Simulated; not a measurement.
Reactions of CH4BFO, SMILES `CB(O)F`.

Isolated molecules relaxed with PBE0-D4/def2-TZVP; ΔE leaves out vibrations. CCSD(T)/CBS adds triple-zeta CCSD(T) − MP2 to the extrapolated MP2 energy (def2 sets, frozen cores). This one scheme is used for every species, atoms too. Open shells (•) are unrestricted, without spin–orbit coupling. Each species was taken in one conformer, which may not be the lowest. Close contacts that the SMILES don't draw, and that count in the energies: S···B 2.43 Å in `CB(F)C(O)S`.

(1) Order these by ΔE at CCSD(T)/CBS, lowest first. (An estimate is asked.)
A. `CB(O)F` → H• + `CB([O])F`•
B. `CB(O)F` + `CB1N[SiH2]1` → `CB(C)O` + `FB1N[SiH2]1`
C. `CB(O)F` + CH₃SH → `CSB(C)O` + H–F
D. `CB(O)F` + H• → `CB([O])F`• + H₂
E. `CB(O)F` + NH₃ → `CB(N)F` + H₂O
F. `CB(O)F` + `OCS` → `CB(F)C(O)S` + H₂O
G. `CB(O)F` + acetic acid → `CB(F)OC(C)=O` + H₂O

Largest T1 diagnostic: 0.018, for `CB([O])F`•.

Results:

(1) E (+19.7 kJ/mol), G (+32.6 kJ/mol), B (+41.6 kJ/mol), D (+59.2 kJ/mol), C (+76.1 kJ/mol), F (+132.7 kJ/mol), A (+519.8 kJ/mol).

Wall times of runs on species here: PBE0-D4/def2-TZVP vibrational analysis (14 runs), 0.15 s to 3.3 min each. They ran on 2 to 4 threads of various AMD EPYC, Arm Neoverse and Intel Xeon processors (where recorded). Some shared hosts; development build.
